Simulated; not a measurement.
Question: These are the eigenvalues of the occupied orbitals of an atom or ion with whole-number occupations (hartree). Method: scalar-relativistic Kohn-Sham, PBE, spin-polarised, spherical densities, point nucleus; computed with a radial shooting solver on a logarithmic mesh with Libxc functionals.

| orbital | eigenvalue |
|---|---|
| 1s down | -5392.010 |
| 1s up | -5392.010 |
| 2s up | -1047.055 |
| 2s down | -1047.054 |
| 2p up | -835.1617 |
| 2p down | -835.1613 |
| 3s up | -272.7476 |
| 3s down | -272.7364 |
| 3p up | -215.2456 |
| 3p down | -215.2335 |
| 3d up | -172.9913 |
| 3d down | -172.9817 |
| 4s up | -73.89663 |
| 4s down | -73.88947 |
| 4p up | -55.22272 |
| 4p down | -55.21690 |
| 4d up | -39.12023 |
| 4d down | -39.11364 |
| 4f up | -22.94268 |
| 4f down | -22.93198 |
| 5s up | -17.91013 |
| 5s down | -17.87732 |
| 5p up | -11.91634 |
| 5p down | -11.87470 |
| 5d up | -6.37548 |
| 5d down | -6.32813 |
| 6s up | -3.39863 |
| 6s down | -3.35955 |
| 6p up | -1.99176 |
| 6p down | -1.96499 |
| 5f up | -1.33610 |
| 5f down | -1.29123 |

Which element is it, and in what charge state? The configuration may be excited. Open shells, if any, are filled with parallel spins first.

Answer: Z = 101, mendelevium, charge +3: Md3+ in [Rn] 5f12. The list shows which subshells hold electrons but not how many an open one holds; the 1s level, -5392 hartree, gives Z - s = 103.8 by -(Z - s)^2/2, which with screening and relativity narrows Z to a few neighbours, and the depths of the outer levels then fix element, charge and occupations together.

Cost: the run behind this took 0.42 s of wall time on one thread (processor not recorded).
